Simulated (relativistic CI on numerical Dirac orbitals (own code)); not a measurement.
Radial Dirac CI calculation of Lr LVI: levels, rates and radial parameters.

Command:

```sh
python run_levels.py task.json out
```

Input:

```
atom Lr  Z=103  charge=55  electrons=48
nucleus A=266  rms_radius_fm=5.9465
hamiltonian dirac-coulomb  breit=on  qed=on  c_scale=1
orbitals kli  potential=per-configuration
slater_scale 1
correlation none
mixing on
configurations
  [Kr] 4d10 4f2
  [Kr] 4d9 4f3
  [Kr] 4d8 4f4
  [Ar] 3d10 4s2 4p5 4d10 4f3
  [Kr] 4d10 4f 5s
  [Kr] 4d10 4f 5p
  [Ar] 3d10 4s2 4p4 4d10 4f4
  [Ar] 3d10 4s 4p6 4d10 4f3
  [Kr] 4d10 5s2
  [Kr] 4d9 4f2 5s
end
```

Hardware: one thread of Intel Xeon Platinum 8375C, on a shared host. Rates were computed among at most 500 levels.

Problem. How large is the problem, and how long does it take?

Solution. 6694 determinants at the lowest M give 6694 levels; 74 SCF iterations in all; about 20 s of CPU and 0.37 GiB at the peak.
